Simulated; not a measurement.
The numbers below are computed, except where a source is named.
Sn VI, configuration [Ar] 3d10 4p6 4d9 5s2 (not the ground configuration). Level of theory: Dirac Kohn-Sham, PBEsol, spin-unpolarised, spherical densities, point nucleus; open shells are shared between the two j in proportion to 2j + 1 (a radial shooting solver on a logarithmic mesh with Libxc functionals).

Radial electron density D(r) = 4 pi r^2 rho(r):

r (bohr)  D(r) (e/bohr)
0.001151          2.013
0.001511          3.221
0.001999          5.167
0.002624          8.054
0.003444          12.31
0.004557          18.55
0.005981          26.71
0.007851          36.80
0.01039           48.22
0.01363           58.26
0.0179            64.37
0.02368           64.34
0.03108           59.54
0.0408            56.40
0.05398           62.48
0.07085           75.72
0.093             81.99
0.1231            70.92
0.1615            57.93
0.212             61.78
0.2805            66.54
0.3682            47.56
0.4833            24.08
0.6344            19.91
0.8394            20.76
1.102             13.45
1.446             5.954
1.913             2.285
2.511            0.6653
3.297           0.09147
4.362          0.003668

D(r) has 4 maxima, at r = 0.0205, 0.0901, 0.263, 0.763 bohr, and minima at 0.0402, 0.174, 0.586 bohr, inside which lie 2.03, 11.23, 29.19 electrons.

Run time: the calculation behind this took 0.18 s of wall time on one thread of Intel Xeon Platinum 8259CL. The host was shared, so the time is rough.
